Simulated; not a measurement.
# Worked example: the step energy

An elementary step of C₂H₈AlN, closed shell (C₂H₈AlN ([CH3][CH2][AlH][NH2]) → AlNH₂ ([NH][AlH]) + C₂H₆ (CC); Al–C, N–H broken or loosened, C–H formed or tightened). “Start” and “end” are the PBE0-D4/def2-TZVP structures reached by relaxing down either side of its saddle point, with the molecules still in contact.

Basis: def2-TZVPP and def2-QZVPP; cores frozen in the correlated methods.

Energies in eV:

| quantity | end | start |
| --- | --- | --- |
| Hartree–Fock, triple zeta (X = 3) | -10251.98766 | -10254.85015 |
| Hartree–Fock, quadruple zeta (X = 4) | -10252.38028 | -10255.23606 |
| MP2 correlation, X = 3 | -18.24135 | -17.83793 |
| MP2 correlation, X = 4 | -19.42616 | -19.02859 |
| CCSD(T) correlation, X = 3 | -20.11539 | -19.73659 |

Q: Work out the step energy at the basis limit: extrapolate Hartree–Fock as E(X) = E∞ + A exp(−7.88 √X) and the MP2 correlation as E(X) = E∞ + B X^−2.97 (the exponents that Neese and Valeev fitted for def2-TZVPP and QZVPP), then add CCSD(T) − MP2 in triple zeta.

A: Each step is linear, so take the differences first (end − start): Hartree–Fock 2.86249 (X = 3) and 2.85578 (X = 4); MP2 correlation -0.40342 and -0.39757; CCSD(T) correlation -0.37880.
Two points give E∞ = E(4) + w [E(4) − E(3)], with w = 1/(exp(7.88 (2 − √3)) − 1) = 0.1377 for Hartree–Fock and w = 1/((4/3)^2.97 − 1) = 0.7407 for the correlation.
Hartree–Fock: 2.85578 + 0.1377 × (-0.00671) = 2.8549 eV.
MP2 correlation: -0.39757 + 0.7407 × 0.00585 = -0.3932 eV.
CCSD(T) − MP2: -0.37880 − (-0.40342) = 0.0246 eV.
Sum: 2.8549 + (-0.3932) + 0.0246 = 2.4863 eV, or 57.34 kcal/mol. Plain CCSD(T) in triple zeta gives 2.4837 eV, so the larger basis shifts the result by 0.0026 eV.

T1 diagnostic: at most 0.021.

Labels in which every atom is bracketed show which atoms are joined, not bond orders.

For scale, one of the runs: CCSD(T)/def2-TZVPP, 247 basis functions, launched by `dft run in.yaml --threads 4 --pin off --events-out ev --progress --plain --max-ram 9574MiB`. Time: 28 s of wall clock on 4 CPU threads of an AMD EPYC 9R45; the host was shared. Peak host memory: 5 GiB.
